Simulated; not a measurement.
Cartesian coordinates (Å):
```xyz
8

C     -0.3002     1.3224    -0.0538
Si    -1.1386    -0.2364    -0.0700
C      0.2816    -1.2883     0.0259
Si     1.1198     0.2705     0.0437
H     -0.5343     2.3703    -0.0843
H     -2.5901    -0.5620    -0.1385
H      0.5151    -2.3363     0.0566
H      2.5711     0.5961     0.1158
```
Charge 0, multiplicity 1.

Computed with frozen-core CCSD(T)/cc-pVTZ // PBE0-D4/def2-TZVP.

```yaml
HF energy: -655.84438 Ha
MP2 correlation energy: -0.54772 Ha
```

### Question
Estimate the CCSD correlation energy, the (T) correction, the total energy and the T1 diagnostic.

### Answer

```
Property                        Result
-----------------------  -------------
CCSD correlation energy    -0.57779 Ha
(T) correction             -0.03147 Ha
CCSD(T) total energy     -656.45364 Ha
T1 diagnostic                    0.016
```
